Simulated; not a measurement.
Values are calculated unless marked as measured or tabulated.
Q: Isoelectronic series with 13 electrons, each ion in its NIST ground configuration. Level of theory: Dirac Kohn-Sham, PBE, spin-unpolarised, spherical densities, point nucleus; open shells are shared between the two j in proportion to 2j + 1 (a radial shooting solver on a logarithmic mesh with Libxc functionals). Total energies (hartree) and orbital eigenvalues (hartree):

| ion | configuration | E (hartree) | 3p3/2 | 3p1/2 |
|---|---|---|---|---|
| Al | [Ne] 3s2 3p1 | -242.68491 | -0.09946 | -0.10006 |
| Ar5+ | [Ne] 3s2 3p1 | -521.19872 | -3.00830 | -3.01951 |
| V10+ | [Ne] 3s2 3p1 | -910.45545 | -8.83906 | -8.88712 |
| Ni15+ | [Ne] 3s2 3p1 | -1411.73231 | -17.49247 | -17.62818 |
| As20+ | [Ne] 3s2 3p1 | -2026.92682 | -28.96012 | -29.26782 |
| Sr25+ | [Ne] 3s2 3p1 | -2758.46669 | -43.25037 | -43.85785 |
| Tc30+ | [Ne] 3s2 3p1 | -3609.34467 | -60.37914 | -61.46891 |
| Cd35+ | [Ne] 3s2 3p1 | -4583.18595 | -80.36769 | -82.18999 |
| I40+ | [Ne] 3s2 3p1 | -5684.34123 | -103.2419 | -106.1299 |
| Ce45+ | [Ne] 3s2 3p1 | -6918.0093 | -129.0319 | -133.4202 |
| Eu50+ | [Ne] 3s2 3p1 | -8290.3977 | -157.7725 | -164.2186 |
| Er55+ | [Ne] 3s2 3p1 | -9808.9356 | -189.5024 | -198.7146 |
| Ta60+ | [Ne] 3s2 3p1 | -11482.5581 | -224.2653 | -237.1362 |
| Pt65+ | [Ne] 3s2 3p1 | -13322.0933 | -262.1089 | -279.7590 |
| Bi70+ | [Ne] 3s2 3p1 | -15340.8012 | -303.0859 | -326.9195 |
| Ra75+ | [Ne] 3s2 3p1 | -17555.1408 | -347.2534 | -379.0333 |
| Np80+ | [Ne] 3s2 3p1 | -19985.8988 | -394.6731 | -436.6214 |
| Cf85+ | [Ne] 3s2 3p1 | -22659.9096 | -445.4111 | -500.3505 |

Estimate the row of Lr90+ ([Ne] 3s2 3p1).

A: E (hartree) -25612.7995; 3p3/2 -499.5370; 3p1/2 -571.0959.

Timing: 19 timed runs behind this took 0.08 to 0.09 s of wall time each (median 0.08 s), on one thread (processor not recorded).
